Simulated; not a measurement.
The tellurium ion Te+, 51 electrons, occupied as [Kr] 4d10 5s2 5p3. Calculated with a radial shooting solver on a logarithmic mesh with Libxc functionals: non-relativistic Kohn-Sham, exchange-only LDA, spin-polarised, spherical densities, point nucleus; open shells are filled with parallel spins first (spin-orbit coupling, left out, can overturn this in heavy ions); relativity is left out, which matters for an element this heavy.

Unscreened Slater integrals over Kohn-Sham orbitals (hartree). They are taken over the spin-up orbitals.

F0(5p,5p): 0.35983
F2(5p,5p): 0.19325
F0(5p,5s): 0.38765
G1(5p,5s): 0.25915
F0(5p,4d): 0.45387
F2(5p,4d): 0.11819
G1(5p,4d): 0.036548
G3(5p,4d): 0.033580
F0(5p,4p): 0.46019
F2(5p,4p): 0.10073
G0(5p,4p): 0.019098
G2(5p,4p): 0.024336
F0(5s,5s): 0.42485
F0(5s,4d): 0.52406
G2(5s,4d): 0.058201
F0(5s,4p): 0.53343
G1(5s,4p): 0.034374
F0(4d,4d): 0.93289
F2(4d,4d): 0.46984
F4(4d,4d): 0.31068
F0(4d,4p): 0.99728
F2(4d,4p): 0.50590
G1(4d,4p): 0.64452
G3(4d,4p): 0.39859
F0(4p,4p): 1.0765
F2(4p,4p): 0.56444

Derived for the open shells (J is the average intra-shell exchange parameter used in DFT+U). 5p: J = F2/5 = 0.03865 hartree.

Time and hardware: the calculation behind this took 0.22 s (wall time) on one thread of AMD EPYC 7R43. The host was shared, so the time is rough.
